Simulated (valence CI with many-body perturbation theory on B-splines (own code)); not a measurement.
**Rn13+: E2, M1 decay**

Computed by configuration interaction combined with many-body perturbation theory (CI+MBPT): five valence electrons over a frozen Dirac-Fock core [Xe] 4f14, a basis of 7 s, 7 p, 8 d, 6 f, 4 g, 1 h functions for each j, with the one-electron correlation potential Σ1 (screened to all orders), the two-electron term Σ2, the three-electron term Σ3, Breit, model QED; selected single and double excitations, second order for the rest (own B-spline code, finite nucleus).

No measured spectrum was set against this ion. As an estimate, terms of the open shell hold to 2 to 4 % of their energy, and close levels can change places. Among the levels kept, up to 340 cm⁻¹ of a level comes from second order outside the variational space, and about a tenth of that is noise between levels of different J, which matters for small intervals. The list stops below the first excitations out of the core. Only levels of the ground parity were solved; by the run's estimate the other parity begins above the list, which can be wrong where configurations are misplaced.

Lines 51 to 100 of 120 in falling wavelength, among levels below 478900 cm⁻¹, chosen from the decays that carry over 1 % of a level's rate. Wavelengths and rates use the calculated energies, so an error of 2000 cm⁻¹ moves a line at 2333 Å by 4.7 % and its rate by three times that or more. Electric multipoles are in the length gauge, E1 and E2 with the static RPA response of the core. S is in atomic units (e²a₀⁴ for E2 and M2, e²a₀⁶ for E3), for M1 in squared Bohr magnetons. Weak lines are less certain than strong ones. Lines between different terms over intervals too small for the method are left out, as are lines whose strength nearly cancels.

Levels are named by their leading jj configuration (3d3/2^4 stands for four electrons in 3d with j = 3/2), which in mixed levels can hold well under half, so a name can repeat and another be missing. Letters in brackets count levels of one name in rising energy.

| λ vac (Å) | Upper | Lower | Type | A (s⁻¹) | S (a.u.) |
| --- | --- | --- | --- | --- | --- |
| 2333 | (5d3/2^2 5d5/2^3) J=9/2 [c] | (5d3/2^2 5d5/2^3) J=11/2 | M1 | 3.62e+01 | 1.70e-01 |
| 2329 | (5d3/2 5d5/2^4) J=7/2 [a] | (5d3/2^2 5d5/2^3) J=5/2 [b] | M1 | 6.25e+02 | 2.34e+00 |
| 2318 | (5d3/2^2 5d5/2^3) J=7/2 [c] | (5d3/2^2 5d5/2^3) J=5/2 [a] | M1 | 4.39e+01 | 1.62e-01 |
| 2290 | (5d3/2^2 5d5/2^3) J=5/2 [c] | (5d3/2^3 5d5/2^2) J=7/2 [b] | M1 | 5.19e+02 | 1.39e+00 |
| 2254 | (5d3/2 5d5/2^4) J=5/2 [a] | (5d3/2^2 5d5/2^3) J=7/2 [a] | M1 | 9.72e+02 | 2.48e+00 |
| 2240 | (5d3/2^2 5d5/2^3) J=13/2 | (5d3/2^3 5d5/2^2) J=11/2 | M1 | 2.07e+02 | 1.21e+00 |
| 2161 | (5d3/2^3 5d5/2^2) J=7/2 [a] | (5d3/2^4 5d5/2) J=5/2 | M1 | 4.99e+02 | 1.49e+00 |
| 2151 | (5d3/2^2 5d5/2^3) J=3/2 [a] | (5d3/2^3 5d5/2^2) J=3/2 [a] | M1 | 1.45e+03 | 2.13e+00 |
| 2149 | (5d3/2^2 5d5/2^3) J=5/2 [a] | (5d3/2^3 5d5/2^2) J=5/2 [a] | M1 | 2.32e+03 | 5.12e+00 |
| 2094 | (5d3/2 5d5/2^4) J=3/2 [a] | (5d3/2^2 5d5/2^3) J=5/2 [b] | M1 | 5.96e+02 | 8.11e-01 |
| 2086 | (5d3/2^3 5d5/2^2) J=3/2 [a] | (5d3/2^4 5d5/2) J=5/2 | M1 | 1.73e+03 | 2.33e+00 |
| 2050 | (5d3/2^2 5d5/2^3) J=5/2 [b] | (5d3/2^3 5d5/2^2) J=3/2 [a] | M1 | 2.32e+02 | 4.44e-01 |
| 2027 | (5d3/2 5d5/2^4) J=11/2 | (5d3/2^2 5d5/2^3) J=13/2 | M1 | 4.53e+02 | 1.68e+00 |
| 1998 | (5d3/2 5d5/2^4) J=3/2 [a] | (5d3/2^2 5d5/2^3) J=3/2 [a] | M1 | 1.65e+03 | 1.96e+00 |
| 1983 | (5d3/2^2 5d5/2^3) J=5/2 [b] | (5d3/2^3 5d5/2^2) J=7/2 [a] | M1 | 4.38e+02 | 7.60e-01 |
| 1975 | (5d3/2 5d5/2^4) J=7/2 [a] | (5d3/2^2 5d5/2^3) J=9/2 [a] | M1 | 1.35e+03 | 3.09e+00 |
| 1948 | (5d3/2^2 5d5/2^3) J=9/2 [b] | (5d3/2^3 5d5/2^2) J=9/2 | M1 | 1.37e+03 | 3.75e+00 |
| 1947 | (5d3/2^2 5d5/2^3) J=7/2 [b] | (5d3/2^3 5d5/2^2) J=5/2 [b] | M1 | 2.39e+01 | 5.23e-02 |
| 1922 | (5d3/2^3 5d5/2^2) J=3/2 [b] | (5d3/2^3 5d5/2^2) J=5/2 [a] | M1 | 1.07e+02 | 1.12e-01 |
| 1911 | (5d3/2 5d5/2^4) J=5/2 [a] | (5d3/2^2 5d5/2^3) J=5/2 [a] | M1 | 3.38e+03 | 5.24e+00 |
| 1883 | (5d3/2^2 5d5/2^3) J=5/2 [d] | (5d3/2^2 5d5/2^3) J=5/2 [b] | M1 | 5.96e+02 | 8.86e-01 |
| 1879 | (5d3/2^2 5d5/2^3) J=7/2 [c] | (5d3/2^3 5d5/2^2) J=7/2 [b] | M1 | 5.34e+02 | 1.05e+00 |
| 1874 | (5d3/2^2 5d5/2^3) J=7/2 [b] | (5d3/2^3 5d5/2^2) J=9/2 | M1 | 3.31e+02 | 6.45e-01 |
| 1858 | (5d3/2 5d5/2^4) J=3/2 [a] | (5d3/2^2 5d5/2^3) J=1/2 [a] | M1 | 1.55e+03 | 1.47e+00 |
| 1842 | (5d3/2^2 5d5/2^3) J=3/2 [b] | (5d3/2^3 5d5/2^2) J=1/2 | M1 | 1.94e+02 | 1.79e-01 |
| 1838 | (5d3/2^3 5d5/2^2) J=9/2 | (5d3/2^4 5d5/2) J=5/2 | E2 | 5.02e-01 | 9.41e-02 |
| 1835 | (5d3/2^2 5d5/2^3) J=7/2 [a] | (5d3/2^3 5d5/2^2) J=5/2 [a] | M1 | 2.44e+02 | 4.47e-01 |
| 1819 | (5d3/2 5d5/2^4) J=11/2 | (5d3/2^2 5d5/2^3) J=9/2 [a] | M1 | 5.75e+02 | 1.54e+00 |
| 1795 | (5d3/2^2 5d5/2^3) J=9/2 [b] | (5d3/2^3 5d5/2^2) J=11/2 | M1 | 4.66e+02 | 9.99e-01 |
| 1787 | (5d3/2 5d5/2^4) J=7/2 [a] | (5d3/2^2 5d5/2^3) J=7/2 [a] | M1 | 1.18e+03 | 1.99e+00 |
| 1748 | (5d3/2^2 5d5/2^3) J=3/2 [b] | (5d3/2^3 5d5/2^2) J=5/2 [b] | M1 | 2.08e+02 | 1.65e-01 |
| 1735 | (5d3/2 5d5/2^4) J=11/2 | (5d3/2^2 5d5/2^3) J=11/2 | M1 | 2.07e+03 | 4.81e+00 |
| 1694 | (5d3/2^2 5d5/2^3) J=1/2 [b] | (5d3/2^3 5d5/2^2) J=1/2 | M1 | 6.61e+02 | 2.38e-01 |
| 1686 | (5d3/2^3 5d5/2^2) J=1/2 | (5d3/2^4 5d5/2) J=5/2 | E2 | 1.00e+00 | 2.44e-02 |
| 1682 | (5d3/2^2 5d5/2^3) J=9/2 [b] | (5d3/2^3 5d5/2^2) J=7/2 [a] | M1 | 4.60e+02 | 8.11e-01 |
| 1630 | (5d3/2^2 5d5/2^3) J=5/2 [c] | (5d3/2^3 5d5/2^2) J=3/2 [a] | M1 | 3.58e+02 | 3.44e-01 |
| 1626 | (5d3/2^2 5d5/2^3) J=7/2 [b] | (5d3/2^3 5d5/2^2) J=7/2 [a] | M1 | 2.00e+01 | 2.55e-02 |
| 1602 | (5d3/2 5d5/2^4) J=5/2 [a] | (5d3/2^3 5d5/2^2) J=7/2 [b] | M1 | 7.58e+01 | 6.94e-02 |
| 1601 | (5d3/2^2 5d5/2^3) J=7/2 [c] | (5d3/2^3 5d5/2^2) J=5/2 [b] | M1 | 2.74e+02 | 3.34e-01 |
| 1587 | (5d3/2^2 5d5/2^3) J=5/2 [c] | (5d3/2^3 5d5/2^2) J=7/2 [a] | M1 | 1.03e+03 | 9.19e-01 |
| 1572 | (5d3/2^2 5d5/2^3) J=9/2 [c] | (5d3/2^3 5d5/2^2) J=7/2 [b] | M1 | 5.56e+02 | 8.02e-01 |
| 1564 | (5d3/2 5d5/2^4) J=7/2 [a] | (5d3/2^2 5d5/2^3) J=5/2 [a] | M1 | 1.47e+02 | 1.67e-01 |
| 1551 | (5d3/2^2 5d5/2^3) J=7/2 [c] | (5d3/2^3 5d5/2^2) J=9/2 | M1 | 6.08e+02 | 6.73e-01 |
| 1532 | (5d3/2^2 5d5/2^3) J=3/2 [a] | (5d3/2^3 5d5/2^2) J=5/2 [a] | M1 | 1.18e+03 | 6.30e-01 |
| 1524 | (5d3/2^3 5d5/2^2) J=7/2 [b] | (5d3/2^4 5d5/2) J=5/2 | M1 | 5.95e+01 | 6.25e-02 |
| 1523 | (5d3/2^2 5d5/2^3) J=3/2 [b] | (5d3/2^3 5d5/2^2) J=3/2 [a] | M1 | 3.62e+02 | 1.90e-01 |
| 1458 | (5d3/2^2 5d5/2^3) J=5/2 [d] | (5d3/2^3 5d5/2^2) J=3/2 [b] | M1 | 4.82e+02 | 3.32e-01 |
| 1454 | (5d3/2 5d5/2^4) J=3/2 [a] | (5d3/2^2 5d5/2^3) J=5/2 [a] | M1 | 4.24e+02 | 1.93e-01 |
| 1421 | (5d3/2^2 5d5/2^3) J=1/2 [b] | (5d3/2^3 5d5/2^2) J=3/2 [a] | M1 | 1.40e+03 | 2.98e-01 |
| 1396 | (5d3/2 5d5/2^4) J=5/2 [a] | (5d3/2^3 5d5/2^2) J=5/2 [b] | M1 | 7.40e+02 | 4.47e-01 |

Run time: the calculation behind this took 8.2 min of wall time on one thread of Arm Neoverse V2. The host was shared with other jobs, which can slow a run.
